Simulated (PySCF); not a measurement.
## Telling isomers of C3H2BrNO apart by NMR

Theory: PBE0/pcSseg-1 with gauge-including orbitals, J couplings at B3LYP/pcJ-1 (pcSseg-1 on Br), structure optimised with PBE0-D3(BJ)/def2-SVP, in PySCF 2.14 (isolated molecule, averaged over atoms made equivalent by symmetry, fast rotation or ring inversion, non-relativistic Hamiltonian, single conformer).

Referencing at the same level of theory: 1H (σ = 31.27 ppm) and 13C (σ = 184.41 ppm) against TMS. Multiplet labels drop J under 1 Hz and among equivalent protons, and merge close values. Unscaled 3J(H,H) run several per cent high. Shifts are as computed. Against solution values, carbons near 30 ppm lie about +2 ppm off and those near 130 ppm about +5 ppm; carbons on Br a further +13 ppm. Of 1211 compounds with measured shifts, 218 miss one by over three times the rms of a fit or turn the order of signals round; such compounds aren't used in these exercises. Spin–orbit coupling, which shields carbons bonded to Br, is absent.

(1) Tabulate the signals of `Brc1ccno1`, `Brc1ncco1` and their relative energies.

(2) What is the quickest way to tell Brc1ccno1 from Brc1ncco1?

## Answers

(1) 
```json
{"SMILES": "Brc1ccno1", "carbon types": "1×C 2×CH", "δC": "163.5, 155.3, 110.8", "δH": "8.20 (d, 1H), 6.37 (d, 1H)", "E rel. (kcal/mol)": "23.2"}
{"SMILES": "Brc1ncco1", "carbon types": "1×C 2×CH", "δC": "154.7, 146.8, 136.2", "δH": "7.68 (d, 1H), 7.30 (d, 1H)", "E rel. (kcal/mol)": "0.0"}
```

Energies are electronic energies at PBE0/pcSseg-1 on these geometries, without zero-point or thermal terms, each for the one conformer computed, which needn't be the lowest.

(2) Both give the same number of carbon signals, with the same numbers of each carbon type, so the positions decide. The first has an aromatic CH at 110.8 ppm, the second an aromatic CH next to a ring nitrogen at 136.2 ppm. Their most deshielded carbons lie at 163.5 and 154.7 ppm. In the proton spectra the most deshielded non-exchanging signals are 8.20 (d, J = 2.1 Hz, 1H) and 7.68 (d, J = 1.1 Hz, 1H).

Timing: 4 timed runs behind this (inputs of 8 atoms) took 12 to 50 s of wall time each, on one thread of Arm Neoverse V1 (where recorded). Some hosts were shared, so the times are rough.
